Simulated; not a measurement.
A made-up structure of C2H5BO, singlet:

```xyz
9
angstrom
B -0.4904 0.9273 -0.2772
C 0.0353 -0.0415 0.5974
C 0.5753 -0.8547 -0.3086
O 1.7025 -0.9682 -0.2164
H -0.5515 1.8338 0.2785
H -0.8966 0.7441 -1.4906
H 0.7064 0.2892 1.5068
H -0.9338 -0.5817 1.0395
H -0.1473 -1.3483 -1.1296
```

It is relaxed with PBE-D4/def2-SVP and then PBE0-D4/def2-TZVP. Atoms count as bonded within 1.22 times the sum of their covalent radii (H–H: 0.88 Å). The end point is not checked to be a true minimum.

(1) Does its bonding change? (Judge from chemistry; the calculation decides.)

## Answers

(1) Computed: No: no bond forms or breaks.

Where it ends: The first stage lowers the energy by 2.77 eV in 12 steps. It ends as C₂H₅BO ([BH2][CH2][CH][O]):
```csv
atom,x (Å),y (Å),z (Å)
B1,-0.6264,1.1233,-0.2350
C2,0.0369,-0.0430,0.5527
C3,0.7073,-1.0621,-0.3084
O4,1.8692,-1.3522,-0.2387
H5,-0.8195,2.1751,0.2967
H6,-1.0043,0.9532,-1.3577
H7,0.6667,0.2541,1.3926
H8,-0.8774,-0.5146,0.9678
H9,0.0475,-1.5337,-1.0700
```

Labels in which every atom is bracketed show which atoms are joined, not bond orders.

For scale, one of the runs: PBE0-D4/def2-TZVP relaxation, 154 basis functions, launched by `dft run in.yaml --threads 2 --pin off --events-out ev --progress --plain --max-ram 4352MiB`. The run took about 32 s on 2 CPU threads of an Arm Neoverse V2 (shared host).
